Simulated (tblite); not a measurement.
Species: C5H4FOS (doublet state).
Geometry (GFN2-xTB, Å), atoms numbered from 1 in this order:
```xyz
12
C5H4FOS angstrom
O     -2.594   -0.591    0.813
C     -1.454   -0.756    0.494
C     -0.814   -0.209   -0.768
C     -0.025    0.953   -0.283
C      1.258    0.831    0.191
F      1.874    1.960    0.638
C      1.980   -0.315    0.265
S      2.773   -1.647    0.336
H     -0.729   -1.276    1.149
H     -0.169   -0.967   -1.216
H     -1.588    0.107   -1.466
H     -0.512    1.908   -0.180
```

Computed geometry: GFN2-xTB, gas phase. This method treats the open shell by occupation alone, without spin polarisation.

Take the most abundant isotopes and a rigid rotor. The values belong to one conformer with, in the numbering `[O:1]=[CH:2][CH2:3][CH:4][C:5]([F:6])=[C:7]=[S:8]`, O1–C2–C3–C4 103°, C2–C3–C4–C5 86°, C3–C4–C5–F6 -179°.

Give the principal moments of inertia and the rotational constants in MHz.

Ia = 226.03, Ib = 491.86, Ic = 656.27 u·Å²; 505379 MHz·u·Å²/I gives A = 2236, B = 1027, C = 770.1 MHz.

Classify the top.

An asymmetric top. Ray's parameter κ = (2B − A − C)/(A − C) = -0.649; −1 is the prolate and +1 the oblate limit.

Is it planar, by Δ = Ic − Ia − Ib?

Not planar: Δ = Ic − Ia − Ib = -61.62 u·Å². For a rigid frame Δ = −2 Σ m c², so Σ m c² = 30.81 u·Å² lies off the ab plane: 5.99 from hydrogen and 24.82 from heavier atoms. The atom farthest from that plane is 1.68 Å away.

Where do the levels up to J = 3 lie, in K?

Above 0(0,0), as E/k:
J = 1: 1(0,1) 0.086, 1(1,1) 0.144, 1(1,0) 0.157
J = 2: 2(0,2) 0.257, 2(1,2) 0.304, 2(1,1) 0.342, 2(2,1) 0.515, 2(2,0) 0.517
J = 3: 3(0,3) 0.509, 3(1,3) 0.544, 3(1,2) 0.618, 3(2,2) 0.774, 3(2,1) 0.783, 3(3,1) 1.096, 3(3,0) 1.096
Those of J = 1 are B + C, A + C and A + B.

Estimate the classical rotational partition function at 100 K, 200 K and 298.15 K.

Point group C1, symmetry number σ = 1; q = (√π/σ)·√((kT/h)³/(ABC)), k/h = 20836.6 MHz/K: 127000 at 100 K, 358000 at 200 K, 653000 at 298.15 K.

For this open shell read J as N, the rotation without spin; fine and hyperfine splittings come on top. Its GFN2-xTB frequencies are all real (lowest 38 cm⁻¹). These are rigid-rotor constants of the computed structure; measured ground-state constants (B0) also hold zero-point vibration.

Wall time of the runs with 12 atoms in the input: GFN2-xTB harmonic vibrations run, 0.37 s; GFN2-xTB geometry optimisation, 0.92 s. They ran on one thread of Arm Neoverse V1. Each time covers all that its run computed. The hosts were shared with other jobs.
